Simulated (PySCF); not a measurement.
C6H3NS (charge -1 and doublet state).
Structure used (GFN2-xTB), in Å, numbered top down from 1:
```
atom  x, y, z in Å
C1    -3.0924    1.0523    0.5477
C2    -2.2612    0.1780    0.5287
C3    -1.3529   -0.8875    0.5148
S4    -1.9509   -2.4867    0.6720
C5    -0.0166   -0.6227    0.3768
C6     1.1984   -0.4889    0.2580
C7     2.5431   -0.1980    0.1173
N8     3.1012    0.9623   -0.0091
H9    -3.8047    1.8229    0.5629
H10    3.2294   -1.0475    0.1112
H11    2.4121    1.7184    0.0034
```

The hyperfine couplings belong to this conformer and change with its torsions.

Identity: `[H]/N=C\C#C[C]([S-])C#C` [radical] (charge -1).

Computed, not measured: UKS B3LYP, pcH-1 on C H N S, non-relativistic, mean-field spin-orbit, GIAO in PySCF. Whether the extra electron is bound in the gas phase wasn't checked; a finite basis holds it in any case. Couplings are sensitive to structure, and on GFN2-xTB geometries they can be far from those on DFT ones, by a factor of two or more for some ions and for spin on atoms past the first row. The SCF solution wasn't tested for stability.

Principal values of hyperfine tensors in MHz (contact, dipolar and spin–orbit terms together), for some of the nuclei:

| atom | isotope | A1 | A2 | A3 |
| --- | --- | --- | --- | --- |
| C5 | 13C | -28.06 | -25.99 | -17.65 |
| C2 | 13C | -29.63 | -23.64 | -16.89 |
| C3 | 13C | -4.76 | -3.96 | 63.64 |
| C7 | 13C | -18.53 | -13.47 | -10.61 |
| C6 | 13C | -1.22 | 1.25 | 39.39 |
| H9 | 1H | -17.30 | -11.73 | -5.42 |
| C1 | 13C | -0.12 | 1.95 | 32.19 |
| S4 | 33S | -31.90 | -28.64 | 86.36 |

(1) Give the isotropic coupling of each nucleus in MHz and in mT (g = 2.0146), and the anisotropic part.

(2) What spin density at the nucleus of C6 lies behind its contact coupling (g_N = 1.40482)?

(3) H11 (1H, g_N = 5.58569) isn't in the table. Its spin density at the nucleus is -0.002841 bohr⁻³. What is its contact coupling?

(4) Name the largest traceless tensor T of the table and describe it.

(5) What first-order splitting does C5 cause when the field lies along A1, A2 or A3 of its tensor (g taken as isotropic, no quadrupole term)?

Results:

(1) a_iso is a third of the trace, T = A − a_iso, and a(mT) = a(MHz)/(g × 13.996). The tensors hold a spin–orbit part: the run splits a_iso into a_FC + a_SO, and T includes its anisotropic share.

```csv
atom,a_iso (MHz),a_FC,a_SO,a_iso (mT),T1,T2,T3
C5,-23.90,-23.85,-0.06,-0.848,-4.16,-2.09,6.25
C2,-23.39,-23.38,-0.01,-0.829,-6.25,-0.25,6.50
C3,18.31,17.86,0.44,0.649,-23.07,-22.26,45.33
C7,-14.21,-14.22,0.02,-0.504,-4.33,0.73,3.60
C6,13.14,13.17,-0.03,0.466,-14.36,-11.89,26.26
H9,-11.48,-11.50,0.01,-0.407,-5.82,-0.25,6.06
C1,11.34,11.35,-0.01,0.402,-11.46,-9.39,20.85
S4,8.61,7.28,1.32,0.305,-40.51,-37.25,77.76
```

(2) a_FC = (2μ0/3) gₑ μB g_N μN ρ(0)/(2S·h) = 800.24 MHz × g_N × ρ(0)/(2S), with ρ in bohr⁻³. With a_FC = 13.17 MHz and 2S = 1, ρ(0) = 0.01172 bohr⁻³.

(3) By the same relation, a_FC = -12.70 MHz. Its full tensor has the principal values -22.04, -15.40, -0.64 MHz.

(4) S4: -40.5, -37.3, 77.8 MHz (the dipolar term alone has -40.7, -38.4, 79.1), nearly axial, close to the ratio −1:−1:+2, the form that spin in one p orbital centred on that nucleus gives.

(5) 2 lines (I = 1/2), spaced by |A_i|/(g × 13.996): 1.00, 0.92, 0.63 mT along the axes of A1, A2 and A3.

The SMILES draws the unpaired electron on C3; the largest computed Mulliken spin population is on S4 (0.44 against 0.20).

The PySCF run behind this (11 atoms in its input) took 61 s of wall time on one thread of Arm Neoverse V1, with a peak memory of 0.81 GiB. The host was shared, so the time is rough.
